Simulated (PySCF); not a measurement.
An unknown is described by computed data only.

Formula: CH9GeNSi.

- UV, first state: lowest singlet excitation: 6.15 eV (202 nm, f = 0.013) [TDDFT PBE0/def2-SVPD]
- 1H NMR: chemical shifts (computed TMS as zero) by class: 4.88 (2 H), 3.99 (3 H), 0.14 (2 H), -0.27 (2 H) ppm [GIAO B97-2/pcSseg-2]
- Valence photoelectron: vertical ionisation energy: 9.38 eV [ΔSCF PBE0/def2-SVPD]
- Rotational structure: rotational constants A, B, C: 6.247, 1.901, 1.574 GHz [PBE0-D3(BJ)/def2-SVP]
- Triplet: lowest triplet excitation (Tamm–Dancoff): 5.78 eV [TDA PBE0/def2-SVPD]
- XPS: Si2p3/2 106.4, C1s 289.8, N1s 404.4, Si1s 1846.2 eV [ΔSCF SCAN, pcX-2 on the ionised atom, pcseg-1 elsewhere, spin-free X2C, 2p3/2 from a spin–orbit splitting computed afterwards within the 2p shell]
- UV, strongest line: among the 10 lowest singlet transitions: S8 at 7.87 eV (158 nm, f = 0.085) [TDDFT PBE0/def2-SVPD]
- Dipole: 1.49 D [PBE0/def2-SVPD]
- 13C NMR: chemical shifts (computed TMS as zero) by class: -8.8 (1 C) ppm [GIAO B97-2/pcSseg-2]

The electronic properties come from PySCF, for the isolated species, density fitting. Levels stand in brackets. One conformer (not necessarily the lowest) at the PBE0-D3(BJ)/def2-SVP geometry, without solvent, vibrations or thermal averaging. The calculation (core ionisation apart) is non-relativistic and has no spin–orbit coupling, an omission that weighs most on germanium. Each NMR value is the plain mean over a class of atoms that symmetry, rotation or inversion makes alike.

**Question.** Give a SMILES that accounts for the data.

**Answer.** Numbering: `[NH2:1][GeH2:2][CH2:3][SiH3:4]`. The one carbon: sp3 carbon bound to silicon [C3] (-8.8 ppm). Hydrogen classes from least to most shielded: 2 H on a germanium bonded to C, N and 2 H, Ge2 (4.88 ppm, a mean of values up to 0.8 ppm apart in this geometry), 3 H on an SiH3 silicon, Si4 (3.99 ppm), 2 H on an sp3 carbon bound to silicon, C3 (0.14 ppm), 2 H on a nitrogen bonded to Ge and 2 H, N1 (-0.27 ppm). The core levels belong to: Si2p3/2 106.4 eV, SiH3 silicon [Si4]; C1s 289.8 eV, sp3 carbon bound to silicon [C3]; N1s 404.4 eV, nitrogen bonded to Ge and 2 H [N1]; Si1s 1846.2 eV, SiH3 silicon [Si4]. No core level of Ge was computed. The first electron is taken from the HOMO, whose largest Löwdin shares are 0.61 on the nitrogen bonded to Ge and 2 H, 0.12 on the germanium bonded to C, N and 2 H, 0.09 on a Ge–H hydrogen and 0.06 on an N–H hydrogen. The optimised geometry has point group C1 and is an asymmetric top. Structure: `[NH2][GeH2][CH2][SiH3]`. Computed isomers that give other values at the same levels: `[CH3][GeH2][NH][SiH3]` (core binding energies: Si2p3/2 106.8, C1s 290.4, N1s 403.8, Si1s 1846.6 eV); `N[SiH2][CH2][GeH3]` (rotational constant A: 6.961 GHz; this holds for the one conformer computed); `N[CH2][GeH2][SiH3]` (rotational constant A: 3.882 GHz; this holds for the one conformer computed). The assignments are read from this structure; whether some other isomer fits the data as well wasn't checked. NMR values of atoms bound to Ge lack the spin–orbit term that these neighbours bring.

Shape of the structure used: `[NH2:1][GeH2:2][CH2:3][SiH3:4]`: N1–Ge2–C3–Si4 37°, H–N1–Ge2–C3 71°, H–N1–Ge2–C3 -161°.

Timing: 7 timed runs behind this (inputs of 13 atoms) took 18 s to 2.3 min of wall time each (median 79 s), on one thread of various Arm Neoverse processors (where recorded). Among them: PBE0-D3(BJ)/def2-SVP geometry optimisation (3 runs), 61 s to 2.3 min each; B97-2/pcSseg-2 NMR shielding, 86 s; TDDFT PBE0/def2-SVPD, 2.1 min. This isn't a like-for-like benchmark. Some hosts were shared with other jobs.
